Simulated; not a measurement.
Species: La20+. Configuration: [Kr] 4d1. All-electron calculation, scalar-relativistic Kohn-Sham, PBE, spin-polarised, spherical densities, finite nucleus; open shells are filled with parallel spins first (spin-orbit coupling, left out, can overturn this in heavy ions); Fermi nuclear charge, rms radius 4.855 fm. Program: a radial shooting solver on a logarithmic mesh with Libxc functionals.

Unscreened Slater integrals over Kohn-Sham orbitals (eV). They are taken over the spin-up orbitals.

integral,value
"F0(4d,4d)",37.423
"F2(4d,4d)",19.257
"F4(4d,4d)",13.092
"F0(4d,4p)",37.980
"F2(4d,4p)",19.689
"G1(4d,4p)",24.804
"G3(4d,4p)",15.788
"F0(4d,4s)",38.590
"G2(4d,4s)",19.486
"F0(4d,3d)",48.463
"F2(4d,3d)",13.175
"F4(4d,3d)",6.4480
"G0(4d,3d)",4.2979
"G2(4d,3d)",5.2996
"G4(4d,3d)",4.1281
"F0(4p,4p)",38.633
"F2(4p,4p)",20.360
"F0(4p,4s)",39.269
"G1(4p,4s)",26.785
"F0(4p,3d)",49.227
"F2(4p,3d)",13.391
"G1(4p,3d)",4.3587
"G3(4p,3d)",4.3465
"F0(4s,4s)",39.959
"F0(4s,3d)",50.410
"G2(4s,3d)",4.5207
"F0(3d,3d)",96.197
"F2(3d,3d)",48.616
"F4(3d,3d)",31.179

Derived for the open shells (J is the average intra-shell exchange parameter used in DFT+U). 4d: Racah B = F2/49 - 5 F4/441 = 0.2446 eV, C = 35 F4/441 = 1.039 eV, C/B = 4.25, F4/F2 = 0.680, J = (F2 + F4)/14 = 2.311 eV.

The calculation behind this took 0.23 s (wall time) on one thread (processor not recorded).
